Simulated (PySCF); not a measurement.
CH2F, charge +1, singlet, at a GFN2-xTB geometry (a state made from the parent by changing its charge), with bond 3-1 at 1.3 times its length; PBE/def2-SV(P) run with PySCF.

Input for PySCF:
```python
from pyscf import gto, scf, dft

mol = gto.Mole()
mol.atom = '''
    C    -0.585951    0.050918   -0.003303
    F     0.635927   -0.055261    0.003585
    H    -1.369426   -1.158932   -0.001952
    H    -1.019013    1.071576   -0.010181
'''
mol.basis = 'def2-sv(p)'
mol.charge = 1
mol.spin = 0
mol.verbose = 4
mol.build()

mf = dft.RKS(mol)
mf.xc = 'pbe'
mf.diis = False
mf.damp = 0.3
mf.diis_start_cycle = 200
mf.max_cycle = 150
mf.kernel()
```

The log (banner, timings and long lists left out):

```
PySCF version 2.14.0

[INPUT] verbose = 4
[INPUT] num. atoms = 4
[INPUT] num. electrons = 16
[INPUT] charge = 1
[INPUT] spin (= nelec alpha-beta = 2S) = 0
[INPUT] symmetry False subgroup None
[INPUT] Mole.unit = angstrom
[INPUT] Symbol           X                Y                Z      unit          X                Y                Z       unit  Magmom
[...]
nuclear repulsion = 33.0585535659859
number of shells = 16
number of NR pGTOs = 56
number of NR cGTOs = 32
basis = def2-sv(p)
ecp = {}

******** <class 'pyscf.dft.rks.RKS'> ********
method = RKS
initial guess = minao
damping factor = 0.3
level_shift factor = 0
DIIS disabled
SCF conv_tol = 1e-09
SCF conv_tol_grad = None
SCF max_cycles = 150
direct_scf = True
direct_scf_tol = 1e-13
XC library pyscf.dft.libxc version 7.1.2
    S. Lehtola, C. Steigemann, M. J. T. Oliveira, and M. A. L. Marques,  SoftwareX 7, 1–5 (2018)
XC functionals = pbe
    J. P. Perdew, K. Burke, and M. Ernzerhof,  Phys. Rev. Lett. 77, 3865 (1996)
    J. P. Perdew, K. Burke, and M. Ernzerhof,  Phys. Rev. Lett. 78, 1396 (1997)
    J. P. Perdew, K. Burke, and M. Ernzerhof,  Phys. Rev. Lett. 77, 3865 (1996)
    J. P. Perdew, K. Burke, and M. Ernzerhof,  Phys. Rev. Lett. 78, 1396 (1997)
radial grids:
    Treutler-Ahlrichs [JCP 102, 346 (1995); DOI:10.1063/1.469408] (M4) radial grids

becke partition: Becke, JCP 88, 2547 (1988); DOI:10.1063/1.454033
pruning grids: <function nwchem_prune>
grids dens level: 3
symmetrized grids: False
atomic radii adjust function: <function treutler_atomic_radii_adjust>
small_rho_cutoff = 0
Set gradient conv threshold to 3.16228e-05
Initial guess from minao.
tot grids = 48000
init E= -138.893912737291
[...]
cycle= 1 E= -138.388966579976  delta_E= 0.505  |g|= 0.481  |ddm|=  1.8
[...]
cycle= 2 E= -138.358400822145  delta_E= 0.0306  |g|= 0.676  |ddm|= 0.758
[...]
cycle= 3 E= -138.312103177884  delta_E= 0.0463  |g|= 0.842  |ddm|= 0.871
[...]
cycle= 4 E= -138.056629257404  delta_E= 0.255  |g|= 1.49  |ddm|= 1.23
[...]
cycle= 5 E= -137.969257007431  delta_E= 0.0874  |g|=  1.6  |ddm|= 1.64
[...]
cycle= 6 E= -137.115819029551  delta_E= 0.853  |g|= 2.68  |ddm|= 2.21
[...]
cycle= 7 E= -137.286947523992  delta_E= -0.171  |g|= 2.45  |ddm|= 2.66
[...]
cycle= 8 E= -135.927877847335  delta_E= 1.36  |g|= 3.58  |ddm|= 3.13
[...]
cycle= 9 E= -136.683772908449  delta_E= -0.756  |g|= 2.95  |ddm|= 3.43
[...]
cycle= 10 E= -135.115834147583  delta_E= 1.57  |g|= 4.06  |ddm|= 3.69
[...]
cycle= 11 E= -136.312317626784  delta_E= -1.2  |g|=  3.2  |ddm|= 3.86
[...]
cycle= 12 E= -134.403503334396  delta_E= 1.91  |g|= 4.37  |ddm|= 4.06
[...]
cycle= 13 E= -135.926067501513  delta_E= -1.52  |g|= 3.42  |ddm|= 4.24
[...]
cycle= 14 E= -133.448441356761  delta_E= 2.48  |g|= 4.63  |ddm|= 4.49
[...]
cycle= 15 E= -135.316218273761  delta_E= -1.87  |g|=  3.7  |ddm|= 4.76
[...]
cycle= 16 E= -132.34356263108  delta_E= 2.97  |g|= 4.72  |ddm|= 5.02
[...]
cycle= 17 E= -134.596736737913  delta_E= -2.25  |g|= 3.97  |ddm|= 5.36
[...]
cycle= 18 E= -131.568775623529  delta_E= 3.03  |g|= 4.72  |ddm|= 5.52
[...]
cycle= 19 E= -134.123870431163  delta_E= -2.56  |g|= 4.13  |ddm|= 5.76
[...]
cycle= 20 E= -131.19972833806  delta_E= 2.92  |g|= 4.73  |ddm|= 5.82
[...]
cycle= 21 E= -133.90062764867  delta_E= -2.7  |g|= 4.21  |ddm|= 5.95
[...]
cycle= 22 E= -131.037425834332  delta_E= 2.86  |g|= 4.74  |ddm|= 5.97
[...]
cycle= 23 E= -133.796981005491  delta_E= -2.76  |g|= 4.24  |ddm|= 6.04
[...]
cycle= 24 E= -130.960969281016  delta_E= 2.84  |g|= 4.75  |ddm|= 6.05
[...]
cycle= 25 E= -133.745148971155  delta_E= -2.78  |g|= 4.26  |ddm|= 6.09
[...]
cycle= 26 E= -130.921880838304  delta_E= 2.82  |g|= 4.75  |ddm|= 6.09
[...]
cycle= 27 E= -133.717594691845  delta_E= -2.8  |g|= 4.27  |ddm|= 6.11
[...]
cycle= 28 E= -130.90083244516  delta_E= 2.82  |g|= 4.76  |ddm|= 6.12
[...]
cycle= 29 E= -133.702448976921  delta_E= -2.8  |g|= 4.27  |ddm|= 6.13
[...]
cycle= 30 E= -130.889196717752  delta_E= 2.81  |g|= 4.76  |ddm|= 6.13
[...]
cycle= 31 E= -133.693991983508  delta_E= -2.8  |g|= 4.27  |ddm|= 6.13
[...]
cycle= 32 E= -130.882685054456  delta_E= 2.81  |g|= 4.76  |ddm|= 6.14
[...]
cycle= 33 E= -133.689236231356  delta_E= -2.81  |g|= 4.27  |ddm|= 6.14
[...]
cycle= 34 E= -130.879020216197  delta_E= 2.81  |g|= 4.76  |ddm|= 6.14
[...]
cycle= 35 E= -133.686553210068  delta_E= -2.81  |g|= 4.27  |ddm|= 6.14
[...]
cycle= 36 E= -130.87695203691  delta_E= 2.81  |g|= 4.76  |ddm|= 6.14
[...]
cycle= 37 E= -133.685037242202  delta_E= -2.81  |g|= 4.28  |ddm|= 6.14
[...]
cycle= 38 E= -130.875783348492  delta_E= 2.81  |g|= 4.76  |ddm|= 6.14
[...]
cycle= 39 E= -133.68418004484  delta_E= -2.81  |g|= 4.28  |ddm|= 6.14
[...]
cycle= 40 E= -130.87512249579  delta_E= 2.81  |g|= 4.76  |ddm|= 6.14
[...]
cycle= 41 E= -133.68369516095  delta_E= -2.81  |g|= 4.28  |ddm|= 6.14
[...]
cycle= 42 E= -130.874748672381  delta_E= 2.81  |g|= 4.76  |ddm|= 6.14
[...]
cycle= 43 E= -133.683420825257  delta_E= -2.81  |g|= 4.28  |ddm|= 6.14
[...]
cycle= 44 E= -130.874537171331  delta_E= 2.81  |g|= 4.76  |ddm|= 6.14
[...]
cycle= 45 E= -133.683265595776  delta_E= -2.81  |g|= 4.28  |ddm|= 6.14
[...]
cycle= 46 E= -130.874417495958  delta_E= 2.81  |g|= 4.76  |ddm|= 6.14
[...]
cycle= 47 E= -133.683177755827  delta_E= -2.81  |g|= 4.28  |ddm|= 6.14
[...]
cycle= 48 E= -130.87434977506  delta_E= 2.81  |g|= 4.76  |ddm|= 6.14
[...]
cycle= 49 E= -133.683128048047  delta_E= -2.81  |g|= 4.28  |ddm|= 6.14
[...]
cycle= 50 E= -130.874311452459  delta_E= 2.81  |g|= 4.76  |ddm|= 6.14
[...]
cycle= 51 E= -133.683099918371  delta_E= -2.81  |g|= 4.28  |ddm|= 6.14
[...]
cycle= 52 E= -130.874289765667  delta_E= 2.81  |g|= 4.76  |ddm|= 6.14
[...]
cycle= 53 E= -133.683083999596  delta_E= -2.81  |g|= 4.28  |ddm|= 6.14
[...]
cycle= 54 E= -130.874277492966  delta_E= 2.81  |g|= 4.76  |ddm|= 6.14
[...]
cycle= 55 E= -133.683074991001  delta_E= -2.81  |g|= 4.28  |ddm|= 6.14
[...]
cycle= 56 E= -130.874270547721  delta_E= 2.81  |g|= 4.76  |ddm|= 6.14
[...]
[...]
[...]
cycle= 74 E= -130.874261547213  delta_E= 2.81  |g|= 4.76  |ddm|= 6.14
[...]
cycle= 75 E= -133.6830632862  delta_E= -2.81  |g|= 4.28  |ddm|= 6.14
[...]
cycle= 76 E= -130.874261523815  delta_E= 2.81  |g|= 4.76  |ddm|= 6.14
[...]
cycle= 77 E= -133.683063269025  delta_E= -2.81  |g|= 4.28  |ddm|= 6.14
[...]
cycle= 78 E= -130.874261510573  delta_E= 2.81  |g|= 4.76  |ddm|= 6.14
[...]
cycle= 79 E= -133.683063259305  delta_E= -2.81  |g|= 4.28  |ddm|= 6.14
[...]
cycle= 80 E= -130.874261503079  delta_E= 2.81  |g|= 4.76  |ddm|= 6.14
[...]
cycle= 81 E= -133.683063253804  delta_E= -2.81  |g|= 4.28  |ddm|= 6.14
[...]
cycle= 82 E= -130.874261498839  delta_E= 2.81  |g|= 4.76  |ddm|= 6.14
[...]
cycle= 83 E= -133.683063250691  delta_E= -2.81  |g|= 4.28  |ddm|= 6.14
[...]
cycle= 84 E= -130.874261496439  delta_E= 2.81  |g|= 4.76  |ddm|= 6.14
[...]
cycle= 85 E= -133.683063248929  delta_E= -2.81  |g|= 4.28  |ddm|= 6.14
[...]
cycle= 86 E= -130.87426149508  delta_E= 2.81  |g|= 4.76  |ddm|= 6.14
[...]
cycle= 87 E= -133.683063247932  delta_E= -2.81  |g|= 4.28  |ddm|= 6.14
[...]
cycle= 88 E= -130.874261494312  delta_E= 2.81  |g|= 4.76  |ddm|= 6.14
[...]
cycle= 89 E= -133.683063247368  delta_E= -2.81  |g|= 4.28  |ddm|= 6.14
[...]
cycle= 90 E= -130.874261493877  delta_E= 2.81  |g|= 4.76  |ddm|= 6.14
[...]
cycle= 91 E= -133.683063247049  delta_E= -2.81  |g|= 4.28  |ddm|= 6.14
[...]
cycle= 92 E= -130.874261493631  delta_E= 2.81  |g|= 4.76  |ddm|= 6.14
[...]
cycle= 93 E= -133.683063246869  delta_E= -2.81  |g|= 4.28  |ddm|= 6.14
[...]
cycle= 94 E= -130.874261493492  delta_E= 2.81  |g|= 4.76  |ddm|= 6.14
[...]
cycle= 95 E= -133.683063246766  delta_E= -2.81  |g|= 4.28  |ddm|= 6.14
[...]
cycle= 96 E= -130.874261493413  delta_E= 2.81  |g|= 4.76  |ddm|= 6.14
[...]
cycle= 97 E= -133.683063246708  delta_E= -2.81  |g|= 4.28  |ddm|= 6.14
[...]
cycle= 98 E= -130.874261493368  delta_E= 2.81  |g|= 4.76  |ddm|= 6.14
[...]
cycle= 99 E= -133.683063246675  delta_E= -2.81  |g|= 4.28  |ddm|= 6.14
[...]
cycle= 100 E= -130.874261493343  delta_E= 2.81  |g|= 4.76  |ddm|= 6.14
[...]
cycle= 101 E= -133.683063246657  delta_E= -2.81  |g|= 4.28  |ddm|= 6.14
[...]
cycle= 102 E= -130.874261493329  delta_E= 2.81  |g|= 4.76  |ddm|= 6.14
[...]
cycle= 103 E= -133.683063246646  delta_E= -2.81  |g|= 4.28  |ddm|= 6.14
[...]
cycle= 104 E= -130.874261493321  delta_E= 2.81  |g|= 4.76  |ddm|= 6.14
[...]
cycle= 105 E= -133.68306324664  delta_E= -2.81  |g|= 4.28  |ddm|= 6.14
[...]
cycle= 106 E= -130.874261493316  delta_E= 2.81  |g|= 4.76  |ddm|= 6.14
[...]
cycle= 107 E= -133.683063246637  delta_E= -2.81  |g|= 4.28  |ddm|= 6.14
[...]
cycle= 108 E= -130.874261493313  delta_E= 2.81  |g|= 4.76  |ddm|= 6.14
[...]
cycle= 109 E= -133.683063246635  delta_E= -2.81  |g|= 4.28  |ddm|= 6.14
[...]
cycle= 110 E= -130.874261493312  delta_E= 2.81  |g|= 4.76  |ddm|= 6.14
[...]
cycle= 111 E= -133.683063246634  delta_E= -2.81  |g|= 4.28  |ddm|= 6.14
[...]
cycle= 112 E= -130.874261493311  delta_E= 2.81  |g|= 4.76  |ddm|= 6.14
[...]
cycle= 113 E= -133.683063246633  delta_E= -2.81  |g|= 4.28  |ddm|= 6.14
[...]
cycle= 114 E= -130.874261493311  delta_E= 2.81  |g|= 4.76  |ddm|= 6.14
[...]
cycle= 115 E= -133.683063246633  delta_E= -2.81  |g|= 4.28  |ddm|= 6.14
[...]
cycle= 116 E= -130.874261493311  delta_E= 2.81  |g|= 4.76  |ddm|= 6.14
[...]
cycle= 117 E= -133.683063246633  delta_E= -2.81  |g|= 4.28  |ddm|= 6.14
[...]
cycle= 118 E= -130.87426149331  delta_E= 2.81  |g|= 4.76  |ddm|= 6.14
[...]
cycle= 119 E= -133.683063246633  delta_E= -2.81  |g|= 4.28  |ddm|= 6.14
[...]
cycle= 120 E= -130.87426149331  delta_E= 2.81  |g|= 4.76  |ddm|= 6.14
[...]
cycle= 121 E= -133.683063246633  delta_E= -2.81  |g|= 4.28  |ddm|= 6.14
[...]
cycle= 122 E= -130.87426149331  delta_E= 2.81  |g|= 4.76  |ddm|= 6.14
[...]
cycle= 123 E= -133.683063246633  delta_E= -2.81  |g|= 4.28  |ddm|= 6.14
[...]
cycle= 124 E= -130.87426149331  delta_E= 2.81  |g|= 4.76  |ddm|= 6.14
[...]
cycle= 125 E= -133.683063246633  delta_E= -2.81  |g|= 4.28  |ddm|= 6.14
[...]
cycle= 126 E= -130.874261493311  delta_E= 2.81  |g|= 4.76  |ddm|= 6.14
[...]
cycle= 127 E= -133.683063246633  delta_E= -2.81  |g|= 4.28  |ddm|= 6.14
[...]
cycle= 128 E= -130.874261493311  delta_E= 2.81  |g|= 4.76  |ddm|= 6.14
[...]
cycle= 129 E= -133.683063246633  delta_E= -2.81  |g|= 4.28  |ddm|= 6.14
[...]
cycle= 130 E= -130.87426149331  delta_E= 2.81  |g|= 4.76  |ddm|= 6.14
[...]
cycle= 131 E= -133.683063246633  delta_E= -2.81  |g|= 4.28  |ddm|= 6.14
[...]
cycle= 132 E= -130.87426149331  delta_E= 2.81  |g|= 4.76  |ddm|= 6.14
[...]
cycle= 133 E= -133.683063246633  delta_E= -2.81  |g|= 4.28  |ddm|= 6.14
[...]
cycle= 134 E= -130.87426149331  delta_E= 2.81  |g|= 4.76  |ddm|= 6.14
[...]
cycle= 135 E= -133.683063246633  delta_E= -2.81  |g|= 4.28  |ddm|= 6.14
[...]
cycle= 136 E= -130.874261493311  delta_E= 2.81  |g|= 4.76  |ddm|= 6.14
[...]
cycle= 137 E= -133.683063246633  delta_E= -2.81  |g|= 4.28  |ddm|= 6.14
[...]
cycle= 138 E= -130.87426149331  delta_E= 2.81  |g|= 4.76  |ddm|= 6.14
[...]
cycle= 139 E= -133.683063246633  delta_E= -2.81  |g|= 4.28  |ddm|= 6.14
[...]
cycle= 140 E= -130.87426149331  delta_E= 2.81  |g|= 4.76  |ddm|= 6.14
[...]
cycle= 141 E= -133.683063246633  delta_E= -2.81  |g|= 4.28  |ddm|= 6.14
[...]
cycle= 142 E= -130.87426149331  delta_E= 2.81  |g|= 4.76  |ddm|= 6.14
[...]
cycle= 143 E= -133.683063246633  delta_E= -2.81  |g|= 4.28  |ddm|= 6.14
[...]
cycle= 144 E= -130.87426149331  delta_E= 2.81  |g|= 4.76  |ddm|= 6.14
[...]
cycle= 145 E= -133.683063246633  delta_E= -2.81  |g|= 4.28  |ddm|= 6.14
[...]
cycle= 146 E= -130.87426149331  delta_E= 2.81  |g|= 4.76  |ddm|= 6.14
[...]
cycle= 147 E= -133.683063246633  delta_E= -2.81  |g|= 4.28  |ddm|= 6.14
[...]
cycle= 148 E= -130.87426149331  delta_E= 2.81  |g|= 4.76  |ddm|= 6.14
[...]
cycle= 149 E= -133.683063246633  delta_E= -2.81  |g|= 4.28  |ddm|= 6.14
[...]
cycle= 150 E= -130.87426149331  delta_E= 2.81  |g|= 4.76  |ddm|= 6.14
SCF not converged.
SCF energy = -130.87426149331
```

The run did not converge; its last values are not results.
